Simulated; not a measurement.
Pu+, 93 electrons, occupied as [Rn] 5f6 7s1.

All-electron calculation, scalar-relativistic Kohn-Sham, PBEsol, spin-polarised, spherical densities, finite nucleus; open shells are filled with parallel spins first (spin-orbit coupling, left out, can overturn this in heavy ions); Fermi nuclear charge, rms radius 5.8948 fm. Program: a radial shooting solver on a logarithmic mesh with Libxc functionals.

Energy parts (eV):
| part | energy |
|---|---|
| total | -803879.30 |
| kinetic | 952537.74 |
| electron-nucleus | -2041315.16 |
| Hartree | 298058.36 |
| exchange-correlation | -13160.24 |

Orbitals (lengths in bohr, moments of r in powers of bohr; r(max) is where P^2 peaks; r(90%) holds 90 % of the orbital's charge):
orbital  occ.  eigenvalue (eV)    r(max)  r(90%)      <r>
1s up       1        -122141.2  0.007820  0.0246  0.01323
1s down     1        -122141.1  0.007820  0.0246  0.01323
2s up       1        -23032.91   0.04674  0.0868  0.05551
2s down     1        -23032.88   0.04674  0.0868  0.05551
2p up       3        -19008.18   0.04016  0.0851  0.05200
2p down     3        -19008.16   0.04016  0.0851  0.05200
3s up       1        -5859.318    0.1325   0.210   0.1432
3s down     1        -5858.754    0.1325   0.210   0.1432
3p up       3        -4747.315    0.1357   0.221   0.1479
3p down     3        -4746.728    0.1357   0.221   0.1479
3d up       5        -3810.123    0.1110   0.208   0.1347
3d down     5        -3809.660    0.1110   0.208   0.1347
4s up       1        -1514.280    0.2946   0.442   0.3095
4s down     1        -1513.891    0.2946   0.442   0.3095
4p up       3        -1151.077    0.3158   0.482   0.3341
4p down     3        -1150.739    0.3158   0.482   0.3341
4d up       5        -795.3582    0.3186   0.512   0.3463
4d down     5        -794.9864    0.3186   0.512   0.3462
4f up       7        -422.3227    0.2754   0.526   0.3405
4f down     7        -421.7583    0.2755   0.526   0.3404
5s up       1        -343.0552    0.6088   0.903   0.6401
5s down     1        -341.1906    0.6080   0.901   0.6387
5p up       3        -229.6404    0.6776    1.03   0.7220
5p down     3        -227.1940    0.6763    1.02   0.7198
5d up       5        -112.9461    0.7640    1.23   0.8451
5d down     5        -109.9037    0.7614    1.23   0.8421
5f up       6          -9.1831    0.9944    2.29    1.394
5f down     0          -6.0377    0.9920    2.45    1.458
6s up       1         -56.2280     1.293    2.01    1.414
6s down     1         -53.0006     1.296    2.03    1.425
6p up       3         -29.4999     1.555    2.56    1.766
6p down     3         -26.9070     1.569    2.60    1.790
7s up       1          -9.3980     3.264    5.31    3.692
7s down     0          -7.8612     3.336    5.42    3.765

The highest occupied level is 5f up at -9.183 eV. The electron density at the nucleus is 8.014e+06 e/bohr^3 (large components only). Spin moment in Bohr magnetons: 7. For comparison, the ionisation energy in NIST's Atomic Spectra Database is 11.5 eV (semi-empirical). In exact Kohn-Sham theory the highest level is minus the ionisation energy, but local and semilocal functionals leave it too shallow, through self-interaction and a potential that decays too fast; potentials with the right tail come closer.

Timing: the run behind this took 0.34 s (wall time) on one thread (processor not recorded).
